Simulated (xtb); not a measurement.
xtb input (GFN2-xTB):

```bash
xtb mol.xyz --gfn 2 --sp --chrg 1 --uhf 1
```
mol.xyz:
```
9

Br     1.99019720    -0.19369006    -0.21448720
C      0.12677745    -0.43082425    -0.09915923
C     -0.54611235    -1.59613205    -0.27809056
C     -1.96225454    -1.48089527    -0.13008443
C     -2.41982184    -0.23736461     0.16418255
Se    -1.02169362     1.00102552     0.29430400
H     -0.04683842    -2.52537122    -0.51181372
H     -2.62295924    -2.32952399    -0.24538954
H     -3.44105361     0.07047670     0.31682925
```

Output:

```
           -------------------------------------------------
          |                Calculation Setup                |
           -------------------------------------------------

           -------------------------------------------------
          |                 G F N 2 - x T B                 |
           -------------------------------------------------

        Reference                      10.1021/acs.jctc.8b01176
      * Hamiltonian:
        H0-scaling (s, p, d)           1.850000    2.230000    2.230000
        zeta-weighting                 0.500000
      * Dispersion:
        s8                             2.700000
        a1                             0.520000
        a2                             5.000000
        s9                             5.000000
      * Repulsion:
        kExp                           1.500000    1.000000
        rExp                           1.000000
      * Coulomb:
        alpha                          2.000000
        third order                    shell-resolved
        anisotropic                    true
        a3                             3.000000
        a5                             4.000000
        cn-shift                       1.200000
        cn-exp                         4.000000
        max-rad                        5.000000

          ...................................................
          :                      SETUP                      :
          :.................................................:
          :  # basis functions                  39          :
          :  # atomic orbitals                  37          :
          :  # shells                           17          :
          :  # electrons                        31          :
          :  max. iterations                   250          :
          :  Hamiltonian                  GFN2-xTB          :
          :  restarted?                      false          :
          :  GBSA solvation                  false          :
          :  PC potential                    false          :
          :  electronic temp.          300.0000000     K    :
          :  accuracy                    1.0000000          :
          :  -> integral cutoff          0.2500000E+02      :
          :  -> integral neglect         0.1000000E-07      :
          :  -> SCF convergence          0.1000000E-05 Eh   :
          :  -> wf. convergence          0.1000000E-03 e    :
          :  Broyden damping             0.4000000          :
          :  net charge                          1          :
          :  unpaired electrons                  1          :
          ...................................................

 iter      E             dE          RMSdq      gap      omega  full diag
   1    -16.9403557 -0.169404E+02  0.682E+00    3.44       0.0  T
   2    -16.9449774 -0.462170E-02  0.695E+00    3.22       1.0  T
   3    -16.9960603 -0.510829E-01  0.297E+00    3.56       1.0  T
   4    -16.9569107  0.391496E-01  0.398E+00    3.35       1.0  T
   5    -16.9912546 -0.343439E-01  0.223E+00    3.53       1.0  T
   6    -16.9981084 -0.685383E-02  0.892E-01    3.54       1.0  T
   7    -16.9997887 -0.168032E-02  0.261E-01    3.54       1.0  T
   8    -16.9997608  0.279085E-04  0.260E-01    3.55       1.0  T
   9    -16.9998649 -0.104100E-03  0.100E-01    3.54       1.0  T
  10    -16.9998762 -0.112769E-04  0.857E-02    3.54       1.0  T
  11    -16.9998791 -0.287349E-05  0.831E-02    3.54       1.0  T
  12    -16.9998807 -0.158403E-05  0.852E-02    3.54       1.0  T
  13    -16.9998894 -0.868784E-05  0.227E-02    3.54       1.5  T
  14    -16.9998902 -0.826201E-06  0.552E-03    3.54       6.0  T
  15    -16.9998902 -0.298840E-07  0.318E-03    3.54      10.5  T
  16    -16.9998902 -0.706124E-08  0.298E-03    3.54      11.2  T
  17    -16.9998902  0.497579E-09  0.301E-03    3.54      11.1  T
  18    -16.9998902 -0.107273E-07  0.440E-04    3.54      75.7  T
  19    -16.9998902 -0.220648E-09  0.204E-04    3.54     163.5  T

   *** convergence criteria satisfied after 19 iterations ***

         #    Occupation            Energy/Eh            Energy/eV
      -------------------------------------------------------------
         1        2.0000           -1.0300601             -28.0294
       ...           ...                  ...                  ...
        10        2.0000           -0.6861957             -18.6723
        11        2.0000           -0.6654513             -18.1079
        12        2.0000           -0.6502106             -17.6931
        13        2.0000           -0.6462914             -17.5865
        14        2.0000           -0.6173179             -16.7981
        15        1.8741           -0.6029516             -16.4071
        16        1.1259           -0.5992706             -16.3070 (HOMO)
        17                         -0.4692395             -12.7687 (LUMO)
        18                         -0.4291154             -11.6768
        19                         -0.4007097             -10.9039
        20                         -0.3878417             -10.5537
        21                         -0.3085506              -8.3961
       ...                                ...                  ...
        37                          0.5862655              15.9531
      -------------------------------------------------------------
                  HL-Gap            0.1300311 Eh            3.5383 eV
             Fermi-level           -0.5676831 Eh          -15.4474 eV

 SCC (total)                   0 d,  0 h,  0 min,  0.008 sec
 SCC setup                      ...        0 min,  0.000 sec (  1.072%)
 Dispersion                     ...        0 min,  0.000 sec (  0.597%)
 classical contributions        ...        0 min,  0.000 sec (  0.191%)
 integral evaluation            ...        0 min,  0.002 sec ( 19.715%)
 iterations                     ...        0 min,  0.004 sec ( 53.556%)
 molecular gradient             ...        0 min,  0.002 sec ( 23.660%)
 printout                       ...        0 min,  0.000 sec (  1.084%)

         :::::::::::::::::::::::::::::::::::::::::::::::::::::
         ::                     SUMMARY                     ::
         :::::::::::::::::::::::::::::::::::::::::::::::::::::
         :: total energy             -16.811858657246 Eh    ::
         :: gradient norm              0.049964925436 Eh/a0 ::
         :: HOMO-LUMO gap              3.538325610691 eV    ::
         ::.................................................::
         :: SCC energy               -16.999887258728 Eh    ::
         :: -> isotropic ES            0.097925808255 Eh    ::
         :: -> anisotropic ES         -0.009296954061 Eh    ::
         :: -> anisotropic XC          0.008818834057 Eh    ::
         :: -> dispersion             -0.008050278441 Eh    ::
         :: repulsion energy           0.188028601482 Eh    ::
         :: add. restraining           0.000000000000 Eh    ::
         :: total charge               1.000000000000 e     ::
         :::::::::::::::::::::::::::::::::::::::::::::::::::::

           -------------------------------------------------
          |                Property Printout                |
           -------------------------------------------------

    * Orbital Energies and Occupations

         #    Occupation            Energy/Eh            Energy/eV
      -------------------------------------------------------------
         1        2.0000           -1.0300601             -28.0294
       ...           ...                  ...                  ...
         4        2.0000           -0.8264553             -22.4890
         5        2.0000           -0.7768542             -21.1393
         6        2.0000           -0.7528590             -20.4863
         7        2.0000           -0.7352271             -20.0065
         8        2.0000           -0.7028717             -19.1261
         9        2.0000           -0.6880381             -18.7225
        10        2.0000           -0.6861957             -18.6723
        11        2.0000           -0.6654513             -18.1079
        12        2.0000           -0.6502106             -17.6931
        13        2.0000           -0.6462914             -17.5865
        14        2.0000           -0.6173179             -16.7981
        15        1.8741           -0.6029516             -16.4071
        16        1.1259           -0.5992706             -16.3070 (HOMO)
        17                         -0.4692395             -12.7687 (LUMO)
        18                         -0.4291154             -11.6768
        19                         -0.4007097             -10.9039
        20                         -0.3878417             -10.5537
        21                         -0.3085506              -8.3961
        22                         -0.1762652              -4.7964
        23                         -0.1698747              -4.6225
        24                         -0.1664813              -4.5302
        25                         -0.1561178              -4.2482
        26                         -0.1075430              -2.9264
        27                         -0.0765253              -2.0824
       ...                                ...                  ...
        37                          0.5862655              15.9531
      -------------------------------------------------------------
                  HL-Gap            0.1300311 Eh            3.5383 eV
             Fermi-level           -0.5676831 Eh          -15.4474 eV

     #   Z          covCN         q      C6AA      α(0)
     1  35 Br       1.107     0.116   181.840    21.742
     2   6 C        2.911     0.052    26.830     8.494
     3   6 C        3.119    -0.025    28.449     8.736
     4   6 C        3.089     0.011    27.658     8.620
     5   6 C        2.912    -0.043    29.061     8.840
     6  34 Se       2.409     0.472   220.590    25.880
     7   1 H        0.926     0.131     1.525     1.931
     8   1 H        0.925     0.139     1.472     1.897
     9   1 H        0.926     0.146     1.419     1.863

 Mol. C6AA /au·bohr⁶  :       2819.144876
 Mol. C8AA /au·bohr⁸  :     128644.115995
 Mol. α(0) /au        :         88.002593

Wiberg/Mayer (AO) data.
largest (>0.10) Wiberg bond orders for each atom

 ---------------------------------------------------------------------------
     #   Z sym  total        # sym  WBO       # sym  WBO       # sym  WBO
 ---------------------------------------------------------------------------
     1  35 Br   1.452 --     2 C    1.180
     2   6 C    3.873 --     3 C    1.545     1 Br   1.180     6 Se   1.046
     3   6 C    3.913 --     2 C    1.545     4 C    1.262     7 H    0.945
     4   6 C    3.907 --     5 C    1.518     3 C    1.262     8 H    0.942
     5   6 C    3.899 --     4 C    1.518     6 Se   1.328     9 H    0.942
     6  34 Se   2.692 --     5 C    1.328     2 C    1.046
     7   1 H    0.983 --     3 C    0.945
     8   1 H    0.981 --     4 C    0.942
     9   1 H    0.978 --     5 C    0.942
 ---------------------------------------------------------------------------

Topologies differ in total number of bonds
Writing topology from bond orders to xtbtopo.mol

molecular dipole:
                 x           y           z       tot (Debye)
 q only:       -1.930      -0.347       0.099
   full:       -1.475      -0.604       0.006       4.052
molecular quadrupole (traceless):
                xx          xy          yy          xz          yz          zz
 q only:        8.406       1.518       0.979      -1.301       2.095      -9.386
  q+dip:       10.118       2.354       0.599      -1.401       2.223     -10.717
   full:       10.024       2.032      -0.841      -1.312       1.617      -9.183

           -------------------------------------------------
          | TOTAL ENERGY              -16.811858657246 Eh   |
          | GRADIENT NORM               0.049964925436 Eh/α |
Note: The following floating-point exceptions are signalling: IEEE_UNDERFLOW_FLAG IEEE_DENORMAL
normal termination of xtb
          | HOMO-LUMO GAP               3.538325610691 eV   |
           -------------------------------------------------

------------------------------------------------------------------------
------------------------------------------------------------------------
 total:
 SCF:
```
